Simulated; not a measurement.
Ac+, configuration [Rn] 7p2 (not the ground configuration). Calculated with a radial shooting solver on a logarithmic mesh with Libxc functionals: scalar-relativistic Kohn-Sham, r2SCAN, spin-polarised, spherical densities, finite nucleus; open shells are filled with parallel spins first (spin-orbit coupling, left out, can overturn this in heavy ions); meta-GGA in the generalised Kohn-Sham scheme; Fermi nuclear charge, rms radius 5.6697 fm.

X-ray form factor f0, the Fourier transform of the density (f0(0) = 88):

| sin(theta)/lambda (1/angstrom) | f0 (electrons) |
|---|---|
| 0.05 | 86.238 |
| 0.1 | 82.533 |
| 0.15 | 78.572 |
| 0.2 | 74.486 |
| 0.25 | 70.329 |
| 0.3 | 66.363 |
| 0.4 | 59.452 |
| 0.5 | 53.644 |
| 0.6 | 48.556 |
| 0.8 | 40.179 |
| 1 | 33.846 |
| 1.25 | 27.736 |
| 1.5 | 22.938 |
| 2 | 16.777 |

Time and hardware: the run behind this took 0.43 s of wall time on one thread (processor not recorded).
